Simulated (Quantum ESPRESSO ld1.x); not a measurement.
Results of a calculation; reference values are marked as such.
Fr LXII, configuration [Ar] 3d8 (the NIST ground configuration).

Code: ld1.x of Quantum ESPRESSO 7.5. Model: non-relativistic Kohn-Sham, LDA (Slater exchange, VWN5 correlation), spin-unpolarised, spherical densities, point nucleus; relativity is left out, which matters for an element this heavy.

Energy parts (eV):
| part | energy |
|---|---|
| total | -520412.91 |
| kinetic | 520338.22 |
| electron-nucleus | -1110738.62 |
| Hartree | 76494.41 |
| exchange-correlation | -6506.92 |

Orbitals (lengths in bohr, moments of r in powers of bohr):
orbital  occ.  eigenvalue (eV)       <r^4>      <r^2>  <1/r>      <r>
1s          2       -93256.420   4.112e-07  0.0004042  86.41  0.01739
2s          2       -19101.939  0.00006368   0.006183  20.52  0.07268
2p          6       -18601.568  0.00003949   0.004541  20.55  0.06130
3s          2        -7257.076    0.001812    0.03529  8.329   0.1763
3p          6        -7031.528    0.001551    0.03202  8.289   0.1667
3d          8        -6629.142   0.0009583    0.02396  8.204   0.1440
4s          0        -3784.367     0.02092     0.1237  4.405   0.3319
4p          0        -3684.092     0.01991     0.1197  4.368   0.3253

The highest occupied level is 3d at -6629.1 eV. The density falls to 0.001 e/bohr^3 at r = 0.55 bohr.

Cost: the calculation behind this took 1.5 s (wall time) on one thread (processor not recorded).
